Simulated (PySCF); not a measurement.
**Spinor energies of Lr(87+) (lawrencium, charge +87)**

Start: [Ne] 3s2 3p4; 3p1/2 filled at m_j = -1/2, +1/2; 3p3/2 filled at m_j = +1/2, +3/2. Calculated with PySCF 2.14 in an uncontracted even-tempered set (17 s from 39 bohr⁻², ratio 2.4; 15 p from 51 bohr⁻², ratio 2.4; 4 d from 170 bohr⁻², ratio 2.6; 4 f from 260 bohr⁻², ratio 2.6): generalised Hartree-Fock with the X2C-1e Hamiltonian and a Gaussian nucleus; one run each with spin-orbit coupling (SO) switched off, then screened by Boettger's factors.

```tsv
spinor shell	electrons	ε, spin-free (eV)	ε, screened SO (eV)	weight of nominal j (screened SO)	rms radius, screened SO (bohr)
1s1/2	2	-162788.7	-162605.2	1.000	0.0127
2s1/2	2	-38727.0	-38663.5	1.000	0.0512
2p1/2	2	-32525.4	-37774.4	1.000	0.0423
3s1/2	2	-15330.3	-15309.4	1.000	0.126
3p1/2	2	-13579.4	-14974.7	1.000	0.118
3p3/2	2	-13579.4	-13102.0	1.000	0.135
```

**Question.** Where does 2p3/2 lie, and what is the 2p spin-orbit splitting (screened SO)?

**Answer.** At -30823.3 eV, 6951.1 eV above 2p1/2.

| quantity | spin-free | screened SO |
| --- | --- | --- |
| E (hartree) | -26885.93991 | -27102.66390 |
| M_J | 2 | 2 |
| ⟨J²⟩ | 6.000 | 6.000 |
| ⟨L²⟩ | 2.000 | 3.489 |
| ⟨S²⟩ | 2.000 | 1.520 |

Each row is a mean over spinors that exchange with the open shell spreads, by up to 57.270 eV (3s1/2).

Breit and QED terms are absent; they matter most for the inner s and p1/2 levels.

Densities and radii are taken from the X2C orbitals without a picture-change correction, which distorts them close to the nucleus.

Without spin-orbit coupling the j labels of p, d and f shells carry no meaning; the spin-free column gives the mean over the occupied spinors of each nl shell.

Of two timed runs behind this, the shorter needed 4.8 s of wall time and the longer 9.4 s, on one thread of Arm Neoverse V1. The hosts were shared, so the times are rough. Work shared with other runs, such as the integrals, isn't counted.
